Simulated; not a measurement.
Input for the program (disiloxane, SiH3OSiH3, in an excited triplet state; its ground state is a closed-shell singlet):
Input:
```yaml
crystal:
  periodic: [false, false, false]
  atoms:
    - {symbol: Si, position_ang: [1.56710000, -0.31660000, 0.07430000]}
    - {symbol: O, position_ang: [-0.00770000, -0.10290000, -0.24190000]}
    - {symbol: Si, position_ang: [-1.56770000, 0.30900000, -0.09190000]}
    - {symbol: H, position_ang: [2.10250000, -0.95440000, -1.12550000]}
    - {symbol: H, position_ang: [2.15320000, 0.99990000, 0.31510000]}
    - {symbol: H, position_ang: [1.67000000, -1.17200000, 1.25410000]}
    - {symbol: H, position_ang: [-2.10960000, -0.41780000, 1.05370000]}
    - {symbol: H, position_ang: [-2.18150000, -0.09940000, -1.35260000]}
    - {symbol: H, position_ang: [-1.62640000, 1.75420000, 0.11470000]}
basis:
  gaussian:
    orbitals: cc-pVDZ
magnetization: {spin_polarized: true, initial_magnetization: 2}
correlation: {method: ccsd_t, diis_vectors: 4}
```

Q: What does this run give for the SCF-reference <S^2>, T1 diagnostic, number of basis functions, total energy, coupled-cluster correlation energy (without the perturbative part), MP2 correlation energy?

A: 
| Quantity | Result |
|---|---|
| SCF-reference <S^2> | 2.012 |
| T1 diagnostic | 0.054 |
| number of basis functions | 80 |
| total energy | -656.4427 Eh |
| coupled-cluster correlation energy (without the perturbative part) | -0.4355 Eh |
| MP2 correlation energy | -0.3679 Eh |

Q: Roughly what does it cost on one core?

A: about 2.3 core-minutes (a rough figure).

The program is an electronic-structure code.
